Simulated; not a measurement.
Ds II, 109 electrons, occupied as [Rn] 5f14 7s(up 0.5, down 0.5) 6d(up 5, down 3) (fractional occupations, a model configuration).

Calculated with a radial shooting solver on a logarithmic mesh with Libxc functionals: scalar-relativistic Kohn-Sham, PBE, spin-polarised, spherical densities, finite nucleus; Fermi nuclear charge, rms radius 6.05 fm (estimated from 0.836 A^(1/3) + 0.57 fm).

Energy parts (eV):
part                       energy
total                 -1215639.79
kinetic                1583835.95
electron-nucleus      -3216459.43
Hartree                 434913.93
exchange-correlation    -17930.23

Orbitals (lengths in bohr, moments of r in powers of bohr):
| orbital | occ. | eigenvalue (eV) | <r> |
|---|---|---|---|
| 1s down | 1 | -182928.6 | 0.01016 |
| 1s up | 1 | -182928.6 | 0.01016 |
| 2s up | 1 | -36908.40 | 0.04262 |
| 2s down | 1 | -36908.34 | 0.04262 |
| 2p up | 3 | -28098.42 | 0.04255 |
| 2p down | 3 | -28098.36 | 0.04255 |
| 3s up | 1 | -9842.501 | 0.1111 |
| 3s down | 1 | -9842.477 | 0.1111 |
| 3p up | 3 | -7485.339 | 0.1202 |
| 3p down | 3 | -7485.314 | 0.1202 |
| 3d up | 5 | -5996.153 | 0.1107 |
| 3d down | 5 | -5996.109 | 0.1107 |
| 4s up | 1 | -2782.601 | 0.2371 |
| 4s down | 1 | -2782.549 | 0.2371 |
| 4p up | 3 | -2019.240 | 0.2647 |
| 4p down | 3 | -2019.194 | 0.2647 |
| 4d up | 5 | -1452.267 | 0.2733 |
| 4d down | 5 | -1452.212 | 0.2733 |
| 4f up | 7 | -917.7584 | 0.2601 |
| 4f down | 7 | -917.7053 | 0.2601 |
| 5s up | 1 | -709.9328 | 0.4699 |
| 5s down | 1 | -709.8060 | 0.4699 |
| 5p up | 3 | -457.5697 | 0.5419 |
| 5p down | 3 | -457.4606 | 0.5419 |
| 5d up | 5 | -253.2699 | 0.6137 |
| 5d down | 5 | -253.1657 | 0.6136 |
| 6s up | 1 | -128.5528 | 0.9754 |
| 6s down | 1 | -128.0764 | 0.9732 |
| 5f up | 7 | -66.1003 | 0.7523 |
| 5f down | 7 | -65.8841 | 0.7507 |
| 6p up | 3 | -63.2874 | 1.228 |
| 6p down | 3 | -62.3782 | 1.224 |
| 7s up | 0.5 | -16.7627 | 2.466 |
| 7s down | 0.5 | -15.8704 | 2.504 |
| 6d up | 5 | -15.6538 | 1.826 |
| 6d down | 3 | -14.5134 | 1.843 |

The highest occupied level is 6d down at -14.513 eV. The electron density at the nucleus is 3.363e+07 e/bohr^3 (large components only).

Time and hardware: the calculation behind this took 0.81 s of wall time on one thread (processor not recorded).
